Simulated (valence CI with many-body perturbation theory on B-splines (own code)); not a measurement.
E1 transitions of Ds105+

Calculated by configuration interaction combined with many-body perturbation theory (CI+MBPT): three valence electrons over a frozen Dirac-Fock core [He], a basis of 11 s, 11 p, 9 d, 7 f, 5 g, 2 h, 1 i functions for each j, with the one-electron correlation potential Σ1 (screened to all orders), the two-electron term Σ2, the three-electron term Σ3, Breit, model QED; selected single and double excitations, second order for the rest (own B-spline code, finite nucleus).

No measured spectrum was set against this ion. As an estimate, large intervals hold to a few tenths of a per cent, small ones and those within an open d or f shell to about a per cent.

Lines 51 to 100 of 277 in falling wavelength, among levels below 42030 eV, chosen from the strongest by gf and those to the six lowest levels. Wavelengths and rates use the calculated energies. Electric multipoles are in the length gauge, E1 and E2 with the static RPA response of the core. Weak lines are less certain than strong ones. Lines between different terms over intervals too small for the method are left out, as are lines whose strength nearly cancels. The highest levels of a list are the least certain.

Levels are named by their leading jj configuration (3d3/2^4 stands for four electrons in 3d with j = 3/2), which in mixed levels can hold well under half, so a name can repeat and another be missing. Letters in brackets count levels of one name in rising energy.

```tsv
λ vac (nm)	Upper	Lower	A (s⁻¹)	S (a.u.) with core polarisation	S without
0.3923	(2s 2p1/2 3d3/2) J=3/2 [a]	(2s 2p1/2 3p1/2) J=1/2 [a]	7.92e+13	9.44e-03	9.44e-03
0.3916	(2s 2p1/2 3d3/2) J=5/2	(2s 2p1/2 3p1/2) J=3/2	8.39e+13	1.49e-02	1.49e-02
0.3896	(2p1/2^2 3p3/2) J=3/2	(2p1/2^2 3s) J=1/2	1.17e+14	1.37e-02	1.37e-02
0.3891	(2s 2p1/2 3d3/2) J=3/2 [b]	(2s 2p1/2 3p1/2) J=3/2	3.64e+13	4.23e-03	4.23e-03
0.3866	(2s 2p1/2 3p3/2) J=3/2 [a]	(2s 2p1/2 3s) J=1/2 [a]	1.09e+14	1.24e-02	1.24e-02
0.3863	(2s^2 3p3/2) J=3/2	(2s^2 3s) J=1/2	1.22e+14	1.38e-02	1.38e-02
0.3863	(2s 2p1/2 3p3/2) J=5/2	(2s 2p1/2 3s) J=3/2	1.22e+14	2.08e-02	2.08e-02
0.3847	(2s 2p1/2 3p3/2) J=3/2 [b]	(2s 2p1/2 3s) J=3/2	5.47e+13	6.15e-03	6.15e-03
0.1881	(2p1/2^2 4p1/2) J=1/2	(2p1/2^2 3d3/2) J=3/2	2.06e+14	1.35e-03	1.35e-03
0.1880	(2s 2p1/2 4p1/2) J=1/2 [a]	(2s 2p1/2 3d3/2) J=3/2 [a]	1.99e+14	1.31e-03	1.31e-03
0.1880	(2s 2p1/2 4p1/2) J=3/2	(2s 2p1/2 3d3/2) J=5/2	1.54e+14	2.02e-03	2.02e-03
0.1879	(2s^2 4p1/2) J=1/2	(2s^2 3d3/2) J=3/2	2.04e+14	1.34e-03	1.34e-03
0.1875	(2s 2p1/2 4s) J=3/2	(2s 2p1/2 3p3/2) J=3/2 [b]	1.18e+14	1.53e-03	1.53e-03
0.1874	(2p1/2^2 4s) J=1/2	(2p1/2^2 3p3/2) J=3/2	5.34e+14	3.47e-03	3.47e-03
0.1873	(2s 2p1/2 4s) J=1/2 [a]	(2s 2p1/2 3p3/2) J=3/2 [a]	5.28e+14	3.42e-03	3.42e-03
0.1872	(2s 2p1/2 4s) J=1/2 [b]	(2s 2p1/2 3p3/2) J=1/2	2.29e+14	1.48e-03	1.48e-03
0.1872	(2s 2p1/2 4s) J=3/2	(2s 2p1/2 3p3/2) J=5/2	4.06e+14	5.26e-03	5.26e-03
0.1870	(2s^2 4s) J=1/2	(2s^2 3p3/2) J=3/2	5.44e+14	3.51e-03	3.51e-03
0.1870	(2s 2p1/2 4s) J=1/2 [b]	(2s 2p1/2 3p3/2) J=3/2 [b]	3.03e+14	1.96e-03	1.96e-03
0.1648	(2p1/2^2 4f5/2) J=5/2	(2p1/2^2 3d5/2) J=5/2	1.12e+14	1.49e-03	1.49e-03
0.1648	(2s 2p1/2 4f5/2) J=5/2 [b]	(2s 2p1/2 3d5/2) J=5/2 [b]	7.77e+13	1.03e-03	1.03e-03
0.1646	(2s 2p1/2 4f5/2) J=5/2 [a]	(2s 2p1/2 3d5/2) J=5/2 [a]	1.05e+14	1.39e-03	1.39e-03
0.1645	(2s^2 4f5/2) J=5/2	(2s^2 3d5/2) J=5/2	1.11e+14	1.46e-03	1.46e-03
0.1645	(2s 2p1/2 4f5/2) J=7/2	(2s 2p1/2 3d5/2) J=7/2	1.03e+14	1.81e-03	1.81e-03
0.1629	(2s 2p1/2 4f7/2) J=7/2 [a]	(2s 2p1/2 3d5/2) J=5/2 [b]	9.23e+13	1.58e-03	1.58e-03
0.1622	(2s 2p1/2 4f7/2) J=5/2	(2s 2p1/2 3d5/2) J=3/2	1.52e+15	1.92e-02	1.92e-02
0.1621	(2p1/2^2 4f7/2) J=7/2	(2p1/2^2 3d5/2) J=5/2	1.73e+15	2.91e-02	2.91e-02
0.1621	(2s 2p1/2 4f7/2) J=7/2 [b]	(2s 2p1/2 3d5/2) J=5/2 [b]	1.50e+15	2.52e-02	2.52e-02
0.1621	(2s 2p1/2 4f7/2) J=5/2	(2s 2p1/2 3d5/2) J=5/2 [b]	1.77e+14	2.23e-03	2.23e-03
0.1619	(2s 2p1/2 4f7/2) J=7/2 [a]	(2s 2p1/2 3d5/2) J=5/2 [a]	1.63e+15	2.73e-02	2.73e-02
0.1618	(2s^2 4f7/2) J=7/2	(2s^2 3d5/2) J=5/2	1.72e+15	2.87e-02	2.87e-02
0.1618	(2s 2p1/2 4f7/2) J=9/2	(2s 2p1/2 3d5/2) J=7/2	1.72e+15	3.59e-02	3.59e-02
0.1617	(2s 2p1/2 4f7/2) J=7/2 [b]	(2s 2p1/2 3d5/2) J=7/2	1.43e+14	2.38e-03	2.38e-03
0.1610	(2s 2p1/2 4f7/2) J=7/2 [b]	(2s 2p1/2 3d5/2) J=5/2 [a]	8.35e+13	1.38e-03	1.38e-03
0.1559	(2p1/2^2 4d3/2) J=3/2	(2p1/2^2 3p3/2) J=3/2	1.61e+14	1.20e-03	1.20e-03
0.1556	(2s 2p1/2 4d3/2) J=3/2 [a]	(2s 2p1/2 3p3/2) J=3/2 [a]	1.53e+14	1.13e-03	1.13e-03
0.1556	(2s 2p1/2 4d3/2) J=5/2	(2s 2p1/2 3p3/2) J=5/2	1.40e+14	1.56e-03	1.56e-03
0.1553	(2s^2 4d3/2) J=3/2	(2s^2 3p3/2) J=3/2	1.61e+14	1.19e-03	1.19e-03
0.1526	(2s 2p1/2 4f5/2) J=5/2 [a]	(2s 2p1/2 3d3/2) J=3/2 [b]	1.36e+14	1.43e-03	1.43e-03
0.1519	(2s 2p1/2 4f5/2) J=3/2	(2s 2p1/2 3d3/2) J=1/2	1.31e+15	9.06e-03	9.06e-03
0.1518	(2s 2p1/2 4f5/2) J=5/2 [b]	(2s 2p1/2 3d3/2) J=3/2 [b]	1.34e+15	1.38e-02	1.38e-02
0.1518	(2s 2p1/2 4f5/2) J=3/2	(2s 2p1/2 3d3/2) J=3/2 [b]	3.99e+14	2.75e-03	2.75e-03
0.1517	(2p1/2^2 4f5/2) J=5/2	(2p1/2^2 3d3/2) J=3/2	1.75e+15	1.81e-02	1.81e-02
0.1516	(2s 2p1/2 4f5/2) J=5/2 [a]	(2s 2p1/2 3d3/2) J=3/2 [a]	1.61e+15	1.66e-02	1.66e-02
0.1515	(2s^2 4f5/2) J=5/2	(2s^2 3d3/2) J=3/2	1.72e+15	1.77e-02	1.77e-02
0.1515	(2s 2p1/2 4f5/2) J=7/2	(2s 2p1/2 3d3/2) J=5/2	1.73e+15	2.38e-02	2.38e-02
0.1514	(2s 2p1/2 4f5/2) J=5/2 [b]	(2s 2p1/2 3d3/2) J=5/2	2.87e+14	2.96e-03	2.96e-03
0.1508	(2s 2p1/2 4f5/2) J=5/2 [b]	(2s 2p1/2 3d3/2) J=3/2 [a]	1.20e+14	1.22e-03	1.22e-03
0.1506	(2p1/2^2 4d5/2) J=5/2	(2p1/2^2 3p3/2) J=3/2	8.51e+14	8.61e-03	8.61e-03
0.1505	(2s 2p1/2 4d5/2) J=3/2	(2s 2p1/2 3p3/2) J=1/2	6.44e+14	4.34e-03	4.34e-03
```

The calculation behind this took 1.7 min (wall time) on one thread of Intel Xeon Platinum 8488C (Sapphire Rapids). The host was shared, so the time is rough.
